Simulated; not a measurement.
Reactions of C3H6ClFSi (`C[SiH2]C(Cl)=CF`).

Program: an electronic-structure code. Geometries: PBE0-D4/def2-TZVP. ΔE: electronic, gas phase. CCSD(T)/CBS adds triple-zeta CCSD(T) − MP2 to the extrapolated MP2 energy (def2 sets, frozen cores). This one scheme is used for every species. Double bonds are as drawn, so ΔE can hold a change between cis and trans. DFT in def2-TZVPP. def2 core potentials past Kr. For As, Se, Sn outer-core shells are correlated without core-valence functions, which leaves a few kJ/mol of doubt a bond. Scalar relativity is left out up to krypton. Each species was taken in one conformer, which may not be the lowest.

| reaction | B2PLYP (kcal/mol) | CCSD(T)/CBS(def2) (kcal/mol) |
| --- | --- | --- |
| `C[SiH2]/C(Cl)=C\F` + `CC(F)S` → `C[SiH2]C(F)S` + `C/C(Cl)=C/F` | 4.9 | 5.0 |
| `C[SiH2]/C(Cl)=C\F` + `[NH2][ZnH]` → `C[SiH2][NH][ZnH]` + `F/C=C/Cl` | -13.5 | -13.2 |
| `C[SiH2]/C(Cl)=C\F` + `C[NH][ZnH]` → `C[SiH2][NH][ZnH]` + `C/C(Cl)=C/F` | -29.6 | -30.3 |
| `C[SiH2]/C(Cl)=C\F` + `C#CBF` → `C#CB[SiH2]C` + `F/C=C(\F)Cl` | 62.4 | 63.3 |
| `C[SiH2]/C(Cl)=C\F` + `C[B](F)[AlH2]` → `C[SiH2][B](C)[AlH2]` + `F/C=C(\F)Cl` | 64.0 | 63.6 |
| `C[SiH2]/C(Cl)=C\F` + `[CH3][SnH3]` → `C[SiH2][SnH2][CH3]` + `F/C=C/Cl` | -2.9 | -3.7 |
| `C[SiH2]/C(Cl)=C\F` + `[AsH3]` → `C[SiH2][AsH2]` + `F/C=C/Cl` | -4.4 | -4.4 |
| `C[SiH2]/C(Cl)=C\F` + `CC[Se]C` → `CC[Se][SiH2]C` + `C/C(Cl)=C/F` | -17.1 | -17.9 |
| `C[SiH2]/C(Cl)=C\F` + H–F → `F/C=C(\F)Cl` + `C[SiH3]` | 23.2 | 27.3 |
| `C[SiH2]/C(Cl)=C\F` + `CCC=S` → `C[SiH2]CC=S` + `C/C(Cl)=C/F` | -3.2 | -3.0 |

Largest T1 diagnostic: 0.016, for `[NH2][ZnH]`.

Wall times of runs on species here (2 to 15 atoms): PBE0-D4/def2-TZVPP single point (23 runs), 0.15 to 8.5 s each on 2 to 4 threads, plus one NVIDIA H100 GPU for 3 of the runs; PBE0-D4/def2-TZVP vibrational analysis (17 runs), 1.2 s to 4.3 min each on 2 to 4 threads. They ran on various AMD EPYC, Arm Neoverse and Intel Xeon processors (where recorded). Some hosts and some GPUs were shared, so the times are rough. The program was a development build.
